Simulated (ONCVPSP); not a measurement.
Cutoff test, Bk, ONCV

* Element: berkelium (Bk)
* Generator: ONCVPSP 4.0.1
* Type: optimised norm-conserving Vanderbilt (ONCV)
* Functional: PBE
* Relativity: fully relativistic
* Frozen core: [Xe] 4f14 5d10
* Valence charge: 19
* Reference configuration: 5f9 6s2 6p6 7s0.5 (charge +1.5)
* Partial waves: 6s+7s: rc 2.20 bohr, ncon 4, nbas 8, qcut 4.2 1/bohr, 2 projectors; 6p: rc 1.60 bohr, ncon 4, nbas 7, qcut 4.1 1/bohr, 2 projectors, debl 2.8 Ha; d scattering state at 0.23 Ha: rc 1.75 bohr, ncon 3, nbas 7, qcut 6.3 1/bohr, 2 projectors, debl 1.1 Ha; 5f: rc 1.60 bohr, ncon 4, nbas 8, qcut 9.5 1/bohr, 1 projector
* Local potential: polynomial inside 1.10 bohr (lpopt 5, dvloc0 0 Ha)
* Core correction: Teter function, fcfact 3.5, rcfact 1.5

Open shells are filled in proportion to 2j + 1.

In the d channel the program set the typed energies aside and used 0.050, 1.150 Ha (j = l + 1/2; the other j can differ).

Question: For each optimised wave give the share of its norm inside rc, the residual kinetic energy above qcut (Ha) and the cutoffs (Ha) for errors of 10, 1, 0.1 and 0.01 mHa per electron.

Answer:

| wave | norm inside rc | residual KE | 10 mHa | 1 mHa | 0.1 mHa | 0.01 mHa |
| --- | --- | --- | --- | --- | --- | --- |
| 6s | 0.965 | 3.2e-04 | 3.0 | 7.4 | 22.8 | 37.7 |
| 7s | 0.098 | 5.0e-04 | 2.8 | 8.0 | 17.9 | 44.7 |
| 6p j=3/2 | 0.429 | 2.4e-02 | 11.8 | 46.6 | 56.7 | 65.6 |
| p projector 2 j=3/2 | 0.065 | 2.1e-02 | 10.4 | 40.3 | 76.2 | 89.8 |
| 6p j=1/2 | 0.630 | 2.6e-02 | 21.9 | 52.1 | 61.5 | 84.9 |
| p projector 2 j=1/2 | 0.063 | 1.6e-02 | 11.0 | 28.5 | 53.9 | 65.8 |
| d projector 1 j=5/2 | 0.070 | 3.5e-06 | 3.7 | 5.6 | 12.0 | 15.4 |
| d projector 2 j=5/2 | 0.084 | 4.3e-04 | 4.8 | 7.9 | 67.0 | 107.0 |
| d projector 1 j=3/2 | 0.180 | 4.0e-06 | 4.4 | 6.3 | 13.1 | 16.7 |
| d projector 2 j=3/2 | 0.087 | 4.4e-04 | 5.1 | 7.5 | 72.2 | 110.9 |
| 5f j=7/2 | 0.777 | 1.3e-04 | 35.2 | 40.6 | 48.2 | 105.8 |
| 5f j=5/2 | 0.801 | 1.4e-04 | 35.6 | 40.9 | 50.3 | 107.0 |

The occupied waves need 52 Ha and 61 Ha for 1 and 0.1 mHa. Note: ghosts flagged at negative energy: s at -191.8 eV, p3/2 at -11.0 eV; GHOST(+) flagged for d5/2 at 62.2 eV, p1/2 at 63.5 eV, d3/2 at 71.3 eV. A true bound ghost makes a file unfit for plane-wave use.

Run time: the ONCVPSP run behind this took 8.2 s (wall time) on one thread (processor not recorded).
